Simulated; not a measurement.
Results of a calculation; reference values are marked as such.
Q: No23+, 79 electrons, occupied as [Xe] 4f14 5d10 6s1. Code: a radial shooting solver on a logarithmic mesh with Libxc functionals. Model: scalar-relativistic Kohn-Sham, r2SCAN, spin-polarised, spherical densities, finite nucleus; open shells are filled with parallel spins first (spin-orbit coupling, left out, can overturn this in heavy ions); meta-GGA in the generalised Kohn-Sham scheme; Fermi nuclear charge, rms radius 5.9 fm (estimated from 0.836 A^(1/3) + 0.57 fm). Some entries of the table are withheld. Estimate them.

| orbital | occ. | eigenvalue (hartree) | <r> (bohr) |
|---|---|---|---|
| 1s up | 1 | -5536.877 | 0.01161 |
| 1s down | 1 | -5536.870 | 0.01161 |
| 2s up | 1 | -1097.184 | 0.04869 |
| 2s down | 1 | -1097.180 | 0.04869 |
| 2p up | 3 | -877.5593 | 0.04692 |
| 2p down | 3 | -877.5558 | 0.04692 |
| 3s up | 1 | -302.0040 | 0.1260 |
| 3s down | 1 | -301.9997 | 0.1260 |
| 3p up | 3 | -242.2559 | 0.1328 |
| 3p down | 3 | -242.2515 | 0.1328 |
| 3d up | 5 | -198.4399 | 0.1216 |
| 3d down | 5 | -198.4353 | 0.1216 |
| 4s up | 1 | -96.64551 | 0.2696 |
| 4s down | 1 | -96.63562 | 0.2696 |
| 4p up | 3 | -77.10387 | 0.2946 |
| 4p down | 3 | -77.09327 | 0.2946 |
| 4d up | 5 | -60.28391 | 0.3039 |
| 4d down | 5 | -60.27228 | 0.3039 |
| 4f up | 7 | -43.60093 | 0.2918 |
| 4f down | 7 | -43.59023 | 0.2918 |
| 5s up | 1 | (1) | 0.5350 |
| 5s down | 1 | (2) | 0.5349 |
| 5p up | 3 | -30.84078 | 0.5969 |
| 5p down | 3 | -30.82189 | 0.5961 |
| 5d up | 5 | -24.58643 | 0.6572 |
| 5d down | 5 | -24.55323 | 0.6552 |
| 6s up | 1 | -18.91488 | (3) |
| 6s down | 0 | -18.75304 | (4) |

A: 
(1) 5s up eigenvalue (hartree): -37.42570
(2) 5s down eigenvalue (hartree): -37.40880
(3) 6s up <r> (bohr): 0.9580
(4) 6s down <r> (bohr): 0.9562

Cost: the calculation behind this needed 0.28 s of wall time on one thread (processor not recorded).
